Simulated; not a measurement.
Lv, configuration [Rn] 5f14 6d10 7s1 7p4 6f1 (a chosen configuration; the ground configuration is not known).

Method: Dirac Kohn-Sham, PBE, spin-unpolarised, spherical densities, finite nucleus; open shells are shared between the two j in proportion to 2j + 1; Fermi nuclear charge, rms radius 6.12 fm (estimated from 0.836 A^(1/3) + 0.57 fm); computed with a radial shooting solver on a logarithmic mesh with Libxc functionals.

Energy parts (hartree):
| part | energy |
|---|---|
| total | -52238.3534 |
| kinetic | 77908.6320 |
| electron-nucleus | -147698.9371 |
| Hartree | 18308.5346 |
| exchange-correlation | -756.5829 |

Orbitals (lengths in bohr, moments of r in powers of bohr; r(90%) holds 90 % of the orbital's charge):
[
 {"orbital": "1s1/2", "occ.": "2", "eigenvalue (hartree)": "-7753.709", "r(90%)": "0.0176", "<r^2>": "0.0001238", "<r>": "0.009155", "<1/r>": "204.4"},
 {"orbital": "2s1/2", "occ.": "2", "eigenvalue (hartree)": "-1604.407", "r(90%)": "0.0610", "<r^2>": "0.001744", "<r>": "0.03748", "<1/r>": "55.60"},
 {"orbital": "2p1/2", "occ.": "2", "eigenvalue (hartree)": "-1570.335", "r(90%)": "0.0509", "<r^2>": "0.001095", "<r>": "0.02864", "<1/r>": "57.02"},
 {"orbital": "2p3/2", "occ.": "4", "eigenvalue (hartree)": "-1080.890", "r(90%)": "0.0699", "<r^2>": "0.002242", "<r>": "0.04281", "<1/r>": "30.00"},
 {"orbital": "3s1/2", "occ.": "2", "eigenvalue (hartree)": "-433.9762", "r(90%)": "0.149", "<r^2>": "0.01164", "<r>": "0.1000", "<1/r>": "19.22"},
 {"orbital": "3p1/2", "occ.": "2", "eigenvalue (hartree)": "-415.8669", "r(90%)": "0.141", "<r^2>": "0.01005", "<r>": "0.09192", "<1/r>": "19.46"},
 {"orbital": "3p3/2", "occ.": "4", "eigenvalue (hartree)": "-296.7783", "r(90%)": "0.176", "<r^2>": "0.01603", "<r>": "0.1172", "<1/r>": "12.29"},
 {"orbital": "3d3/2", "occ.": "4", "eigenvalue (hartree)": "-267.0323", "r(90%)": "0.155", "<r^2>": "0.01168", "<r>": "0.09964", "<1/r>": "12.19"},
 {"orbital": "3d5/2", "occ.": "6", "eigenvalue (hartree)": "-247.6849", "r(90%)": "0.164", "<r^2>": "0.01317", "<r>": "0.1063", "<1/r>": "11.21"},
 {"orbital": "4s1/2", "occ.": "2", "eigenvalue (hartree)": "-126.6548", "r(90%)": "0.309", "<r^2>": "0.05236", "<r>": "0.2148", "<1/r>": "8.117"},
 {"orbital": "4p1/2", "occ.": "2", "eigenvalue (hartree)": "-117.4466", "r(90%)": "0.305", "<r^2>": "0.05034", "<r>": "0.2096", "<1/r>": "8.097"},
 {"orbital": "4p3/2", "occ.": "4", "eigenvalue (hartree)": "-83.11049", "r(90%)": "0.368", "<r^2>": "0.07410", "<r>": "0.2552", "<1/r>": "5.672"},
 {"orbital": "4d3/2", "occ.": "4", "eigenvalue (hartree)": "-68.51815", "r(90%)": "0.363", "<r^2>": "0.06986", "<r>": "0.2462", "<1/r>": "5.504"},
 {"orbital": "4d5/2", "occ.": "6", "eigenvalue (hartree)": "-63.20814", "r(90%)": "0.379", "<r^2>": "0.07645", "<r>": "0.2579", "<1/r>": "5.154"},
 {"orbital": "4f5/2", "occ.": "6", "eigenvalue (hartree)": "-44.11544", "r(90%)": "0.360", "<r^2>": "0.06462", "<r>": "0.2368", "<1/r>": "4.946"},
 {"orbital": "4f7/2", "occ.": "8", "eigenvalue (hartree)": "-42.53485", "r(90%)": "0.367", "<r^2>": "0.06749", "<r>": "0.2423", "<1/r>": "4.816"},
 {"orbital": "5s1/2", "occ.": "2", "eigenvalue (hartree)": "-34.46428", "r(90%)": "0.595", "<r^2>": "0.2000", "<r>": "0.4225", "<1/r>": "3.751"},
 {"orbital": "5p1/2", "occ.": "2", "eigenvalue (hartree)": "-30.21816", "r(90%)": "0.606", "<r^2>": "0.2053", "<r>": "0.4271", "<1/r>": "3.667"},
 {"orbital": "5p3/2", "occ.": "4", "eigenvalue (hartree)": "-20.13255", "r(90%)": "0.728", "<r^2>": "0.2973", "<r>": "0.5146", "<1/r>": "2.730"},
 {"orbital": "5d3/2", "occ.": "4", "eigenvalue (hartree)": "-13.87829", "r(90%)": "0.776", "<r^2>": "0.3298", "<r>": "0.5396", "<1/r>": "2.532"},
 {"orbital": "5d5/2", "occ.": "6", "eigenvalue (hartree)": "-12.48962", "r(90%)": "0.811", "<r^2>": "0.3607", "<r>": "0.5646", "<1/r>": "2.387"},
 {"orbital": "6s1/2", "occ.": "2", "eigenvalue (hartree)": "-7.23020", "r(90%)": "1.18", "<r^2>": "0.7941", "<r>": "0.8446", "<1/r>": "1.701"},
 {"orbital": "6p1/2", "occ.": "2", "eigenvalue (hartree)": "-5.60726", "r(90%)": "1.26", "<r^2>": "0.8855", "<r>": "0.8904", "<1/r>": "1.598"},
 {"orbital": "5f5/2", "occ.": "6", "eigenvalue (hartree)": "-5.02334", "r(90%)": "0.947", "<r^2>": "0.4653", "<r>": "0.6345", "<1/r>": "2.045"},
 {"orbital": "5f7/2", "occ.": "8", "eigenvalue (hartree)": "-4.70991", "r(90%)": "0.969", "<r^2>": "0.4872", "<r>": "0.6493", "<1/r>": "1.991"},
 {"orbital": "6p3/2", "occ.": "4", "eigenvalue (hartree)": "-3.30178", "r(90%)": "1.57", "<r^2>": "1.367", "<r>": "1.106", "<1/r>": "1.198"},
 {"orbital": "6d3/2", "occ.": "4", "eigenvalue (hartree)": "-1.36825", "r(90%)": "1.97", "<r^2>": "2.065", "<r>": "1.349", "<1/r>": "0.9662"},
 {"orbital": "6d5/2", "occ.": "6", "eigenvalue (hartree)": "-1.15984", "r(90%)": "2.11", "<r^2>": "2.347", "<r>": "1.437", "<1/r>": "0.9004"},
 {"orbital": "7s1/2", "occ.": "1", "eigenvalue (hartree)": "-1.04016", "r(90%)": "2.75", "<r^2>": "4.161", "<r>": "1.930", "<1/r>": "0.6796"},
 {"orbital": "7p1/2", "occ.": "1.33333", "eigenvalue (hartree)": "-0.63523", "r(90%)": "3.24", "<r^2>": "5.624", "<r>": "2.235", "<1/r>": "0.5800"},
 {"orbital": "7p3/2", "occ.": "2.66667", "eigenvalue (hartree)": "-0.35258", "r(90%)": "4.34", "<r^2>": "9.984", "<r>": "2.974", "<1/r>": "0.4209"},
 {"orbital": "7d3/2", "occ.": "0", "eigenvalue (hartree)": "-0.07424", "r(90%)": "8.63", "<r^2>": "35.95", "<r>": "5.506", "<1/r>": "0.2288"},
 {"orbital": "7d5/2", "occ.": "0", "eigenvalue (hartree)": "-0.06639", "r(90%)": "9.49", "<r^2>": "42.91", "<r>": "6.005", "<1/r>": "0.2102"},
 {"orbital": "6f5/2", "occ.": "0.428571", "eigenvalue (hartree)": "-0.01565", "r(90%)": "23.4", "<r^2>": "307.7", "<r>": "16.74", "<1/r>": "0.06735"},
 {"orbital": "6f7/2", "occ.": "0.571429", "eigenvalue (hartree)": "-0.01564", "r(90%)": "23.5", "<r^2>": "308.0", "<r>": "16.75", "<1/r>": "0.06724"}
]

The highest occupied level is 6f7/2 at -0.426 eV. The configuration is held as typed, so some empty levels lie below it. Summed over all electrons, <r^2> = 391.9 bohr^2, which gives a Langevin (diamagnetic) susceptibility term of -310 x 10^-6 cm^3/mol. The electron density at the nucleus is 5.052e+07 e/bohr^3. The density falls to 0.001 e/bohr^3 at r = 4.62 bohr.

Cost: the run behind this took 0.37 s on one thread (processor not recorded).
